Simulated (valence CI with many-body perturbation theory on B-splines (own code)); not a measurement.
Ac75+: electric-dipole lines

Level of theory: configuration interaction combined with many-body perturbation theory (CI+MBPT): four valence electrons over a frozen Dirac-Fock core [Ne], a basis of 11 s, 11 p, 10 d, 8 f, 5 g, 2 h functions for each j, with the one-electron correlation potential Σ1, the two-electron term Σ2, the three-electron term Σ3, Breit, model QED; selected CI, second order for the rest, scaled by the run's own slope (own B-spline code, finite nucleus).

The last digits are not significant, and no measured levels were compared; by estimate large intervals hold to a few tenths of a per cent, small ones and those within an open d or f shell to about a per cent. Among the levels kept, up to 590 cm⁻¹ of a level comes from second order outside the variational space, and about a tenth of that is noise between levels of different J, which matters for small intervals.

Lines 201 to 250 of 552 in falling wavelength, among levels below 3556.8 eV, chosen from the strongest by gf and those to the six lowest levels. Wavelengths and rates use the calculated energies. Electric multipoles are in the length gauge, E1 and E2 with the static RPA response of the core. Weak lines are less certain than strong ones. Lines between different terms over intervals too small for the method are left out, as are lines whose strength nearly cancels. The highest levels of a list are the least certain.

Levels are named by their leading jj configuration (3d3/2^4 stands for four electrons in 3d with j = 3/2), which in mixed levels can hold well under half, so a name can repeat and another be missing. Letters in brackets count levels of one name in rising energy.

```
λ vac (Å)                           Upper                           Lower   A (s⁻¹)  S (a.u.) with core polarisation  S without
    24.31              (3s^2 3d5/2^2) J=2          (3s^2 3p3/2 3d5/2) J=2  1.10e+12                         3.91e-02   3.95e-02
    24.28              (3s^2 3d5/2^2) J=4          (3s^2 3p3/2 3d5/2) J=4  4.29e+11                         2.73e-02   2.76e-02
    24.26  (3s 3p1/2 3p3/2 3d5/2) J=3 [b]      (3s 3p1/2 3p3/2^2) J=2 [a]  1.58e+11                         7.82e-03   7.90e-03
    24.23      (3s 3p3/2^2 3d5/2) J=3 [c]                (3s 3p3/2^3) J=2  1.19e+12                         5.84e-02   5.90e-02
    24.20          (3s 3p1/2^2 3d5/2) J=2          (3s 3p1/2^2 3p3/2) J=2  1.13e+11                         3.93e-03   3.98e-03
    24.17           (3p1/2^2 3d5/2^2) J=2  (3s 3p1/2 3d3/2 3d5/2) J=2 [a]  4.15e+11                         1.45e-02   1.46e-02
    24.16      (3s 3p3/2^2 3d5/2) J=2 [b]                (3s 3p3/2^3) J=2  3.21e+11                         1.12e-02   1.13e-02
    24.05      (3s 3p1/2 3d5/2^2) J=1 [a]  (3s 3p1/2 3p3/2 3d5/2) J=1 [a]  4.47e+11                         9.22e-03   9.31e-03
    23.97      (3s 3p1/2 3d5/2^2) J=3 [a]  (3s 3p1/2 3p3/2 3d5/2) J=3 [a]  1.53e+11                         7.26e-03   7.34e-03
    23.95      (3s 3p1/2 3d5/2^2) J=4 [a]  (3s 3p1/2 3p3/2 3d5/2) J=4 [a]  4.16e+11                         2.54e-02   2.57e-02
    23.89  (3s 3p1/2 3d3/2 3d5/2) J=3 [b]  (3s 3p1/2 3p3/2 3d3/2) J=3 [a]  1.33e+11                         6.26e-03   6.32e-03
    23.43  (3s 3p1/2 3p3/2 3d5/2) J=3 [c]      (3s 3p1/2 3p3/2^2) J=2 [a]  2.00e+11                         8.88e-03   8.97e-03
    20.24              (3s^2 3p3/2^2) J=2          (3s^2 3p1/2 3d3/2) J=2  7.91e+08                         1.62e-05   1.64e-05
    19.72              (3s^2 3p3/2^2) J=2          (3s 3p1/2^2 3p3/2) J=1  8.11e+09                         1.54e-04   1.55e-04
    18.95              (3s^2 3p3/2^2) J=0          (3s 3p1/2^2 3p3/2) J=1  7.00e+09                         2.35e-05   2.38e-05
    18.79              (3s^2 3p3/2^2) J=2          (3s 3p1/2^2 3p3/2) J=2  2.76e+09                         4.52e-05   4.57e-05
    11.80      (3s 3p3/2^2 3d5/2) J=4 [a]          (3s^2 3p3/2 3d5/2) J=3  1.70e+12                         1.24e-02   1.25e-02
    11.63          (3s 3p3/2^2 3d5/2) J=0          (3s^2 3p3/2 3d5/2) J=1  3.72e+12                         2.88e-03   2.92e-03
    11.58  (3s 3p1/2 3p3/2 3d3/2) J=2 [a]          (3s^2 3p1/2 3d3/2) J=2  1.56e+11                         5.99e-04   6.06e-04
    11.55      (3s 3p3/2^2 3d3/2) J=1 [a]          (3s^2 3p3/2 3d3/2) J=0  1.24e+12                         2.82e-03   2.85e-03
    11.54      (3s 3p3/2^2 3d3/2) J=3 [a]          (3s^2 3p3/2 3d3/2) J=2  2.43e+12                         1.29e-02   1.31e-02
    11.53      (3s 3p1/2 3p3/2^2) J=2 [a]          (3s^2 3p1/2 3p3/2) J=2  5.55e+10                         2.10e-04   2.13e-04
    11.50  (3s 3p1/2 3p3/2 3d5/2) J=2 [a]          (3s^2 3p1/2 3d5/2) J=2  1.27e+12                         4.77e-03   4.83e-03
    11.48      (3s 3p3/2^2 3d3/2) J=2 [b]          (3s^2 3p3/2 3d3/2) J=1  2.03e+12                         7.57e-03   7.66e-03
    11.48  (3s 3p1/2 3p3/2 3d3/2) J=1 [a]          (3s^2 3p1/2 3d3/2) J=2  1.17e+11                         2.63e-04   2.66e-04
    11.43   (3p1/2 3p3/2^2 3d3/2) J=2 [b]  (3s 3p1/2 3p3/2 3d3/2) J=1 [d]  1.74e+12                         6.42e-03   6.50e-03
    11.42          (3s 3p3/2^2 3d5/2) J=5          (3s^2 3p3/2 3d5/2) J=4  3.23e+12                         2.62e-02   2.65e-02
    11.41      (3s 3p1/2 3p3/2^2) J=2 [a]          (3s^2 3p1/2 3p3/2) J=1  2.54e+12                         9.32e-03   9.44e-03
    11.41  (3s 3p1/2 3p3/2 3d3/2) J=2 [a]          (3s 3p1/2^2 3p3/2) J=1  5.24e+11                         1.92e-03   1.94e-03
    11.40  (3s 3p1/2 3p3/2 3d3/2) J=3 [a]          (3s^2 3p1/2 3d3/2) J=2  1.19e+11                         6.11e-04   6.18e-04
    11.38   (3p1/2 3p3/2^2 3d3/2) J=1 [a]  (3s 3p1/2 3p3/2 3d3/2) J=1 [c]  3.01e+12                         6.58e-03   6.66e-03
    11.38      (3s 3p3/2^2 3d5/2) J=4 [a]          (3s^2 3p3/2 3d5/2) J=4  2.35e+12                         1.54e-02   1.55e-02
    11.34   (3p1/2 3p3/2^2 3d3/2) J=2 [c]  (3s 3p1/2 3p3/2 3d3/2) J=1 [d]  1.51e+12                         5.44e-03   5.51e-03
    11.34  (3s 3p1/2 3p3/2 3d3/2) J=0 [a]          (3s 3p1/2^2 3p3/2) J=1  1.69e+11                         1.22e-04   1.23e-04
    11.34          (3s 3p3/2^2 3d3/2) J=4          (3s^2 3p3/2 3d3/2) J=3  5.58e+12                         3.61e-02   3.65e-02
    11.32   (3p1/2 3p3/2^2 3d3/2) J=1 [a]  (3s 3p1/2 3p3/2 3d3/2) J=1 [b]  2.04e+12                         4.38e-03   4.43e-03
    11.32       (3p1/2 3p3/2^2 3d3/2) J=0  (3s 3p1/2 3p3/2 3d3/2) J=1 [c]  9.69e+12                         6.93e-03   7.01e-03
    11.30   (3p1/2 3p3/2^2 3d3/2) J=3 [b]  (3s 3p1/2 3p3/2 3d3/2) J=2 [d]  7.16e+12                         3.57e-02   3.61e-02
    11.29      (3s 3p3/2^2 3d5/2) J=2 [a]          (3s^2 3p3/2 3d5/2) J=1  9.63e+11                         3.42e-03   3.46e-03
    11.28   (3p1/2 3p3/2^2 3d3/2) J=3 [a]  (3s 3p1/2 3p3/2 3d3/2) J=2 [c]  7.56e+11                         3.75e-03   3.79e-03
    11.27          (3s 3p1/2 3p3/2^2) J=3          (3s^2 3p1/2 3p3/2) J=2  1.81e+12                         8.96e-03   9.07e-03
    11.27  (3s 3p1/2 3p3/2 3d5/2) J=3 [b]          (3s^2 3p1/2 3d5/2) J=3  1.31e+12                         6.49e-03   6.57e-03
    11.26   (3p1/2 3p3/2^2 3d3/2) J=3 [a]  (3s 3p1/2 3p3/2 3d3/2) J=3 [c]  1.12e+12                         5.50e-03   5.56e-03
    11.24           (3p1/2^2 3p3/2^2) J=2          (3s^2 3p1/2 3d3/2) J=2  2.53e+11                         8.88e-04   8.99e-04
    11.22       (3p1/2 3p3/2^2 3d3/2) J=4  (3s 3p1/2 3p3/2 3d3/2) J=3 [c]  4.73e+12                         2.97e-02   3.01e-02
    11.22   (3p1/2 3p3/2^2 3d3/2) J=2 [a]  (3s 3p1/2 3p3/2 3d3/2) J=2 [b]  3.66e+12                         1.28e-02   1.29e-02
    11.22  (3s 3p1/2 3d3/2 3d5/2) J=2 [a]          (3s 3p1/2^2 3d5/2) J=2  1.48e+12                         5.17e-03   5.23e-03
    11.22  (3s 3p1/2 3p3/2 3d5/2) J=4 [b]          (3s^2 3p1/2 3d5/2) J=3  7.25e+11                         4.54e-03   4.60e-03
    11.21             (3p1/2 3p3/2^3) J=1      (3s 3p1/2 3p3/2^2) J=1 [b]  7.73e+12                         1.61e-02   1.63e-02
    11.17  (3s 3p1/2 3p3/2 3d5/2) J=2 [b]          (3s^2 3p1/2 3d5/2) J=3  1.59e+12                         5.48e-03   5.55e-03
```

Run time: the run behind this took 2.2 min (wall time) on one thread of Intel Xeon Platinum 8488C (Sapphire Rapids). The host was shared with other jobs.
